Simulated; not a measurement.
Geometry (Å), basis def2-TZVPD:
```xyz
5

N      0.89820    -0.79076    -0.08377
C     -0.28056    -0.22368     0.05090
O     -0.63522     0.98571     0.03683
H      1.57052    -0.02489    -0.21783
H     -1.09273    -0.98340     0.20415
```

Output of a run of the program:

```
WARN dft: RAYON_NUM_THREADS=1 ignored (pool sized by the plan → 1); use --threads N
Functional definition: B97M-V
integrals: 0.04 GiB planned
639 factors; their error is unknown
mean field: 0.41 GiB planned
mean field evaluation 1: about -4605.9933 eV, gradient 3.3e1 eV
mean field evaluation 2: about -4597.3377 eV, gradient 6.7e1 eV
mean field evaluation 4: about -4608.1198 eV, gradient 6.1e0 eV
mean field evaluation 8: about -4608.1712 eV, gradient 4.0e-1 eV
mean field evaluation 16: about -4608.1714 eV, gradient 2.0e-5 eV
mean field -4608.17142794 eV, -169.3471764460 hartree, gradient 2.0e-5 eV, S^2 0.000000; 0 other end points of the search recorded, 0 dependent functions left out
the calculation of the forces begins
reference -4608.17148721 eV, -169.3471786243 hartree; 12, 12 occupied and 120, 120 virtual orbitals, 639 factors
Total energy: -4608.17148721 eV, -169.3471786243 hartree
Atom 0 at     0.898197    -0.790764    -0.083774 Å, force    -0.155193     0.144670     0.014052 eV/Å
Atom 1 at    -0.280564    -0.223679     0.050903 Å, force     0.116813     0.152836    -0.024331 eV/Å
Atom 2 at    -0.635222     0.985714     0.036835 Å, force     0.074546    -0.282576     0.004448 eV/Å
Atom 3 at     1.570521    -0.024894    -0.217833 Å, force    -0.109859    -0.068539     0.018931 eV/Å
Atom 4 at    -1.092733    -0.983400     0.204152 Å, force     0.073693     0.053609    -0.013100 eV/Å
Dipole moment:    -0.047182     0.022574     0.005397 e Å
```

Q: Write an input that produces this run.

A: One answer among several that fit: 
Input:
```yaml
crystal:
  periodic: [false, false, false]
  atoms:
    - {symbol: N, position_ang: [0.89819675, -0.79076357, -0.08377368]}
    - {symbol: C, position_ang: [-0.28056431, -0.22367917, 0.05090285]}
    - {symbol: O, position_ang: [-0.63522249, 0.98571426, 0.03683495]}
    - {symbol: H, position_ang: [1.57052150, -0.02489384, -0.21783311]}
    - {symbol: H, position_ang: [-1.09273298, -0.98340020, 0.20415215]}
basis:
  gaussian:
    orbitals: def2-TZVPD
hamiltonian:
  xc: {name: B97M-V}
total_charge: -1
output: {forces: true}
```
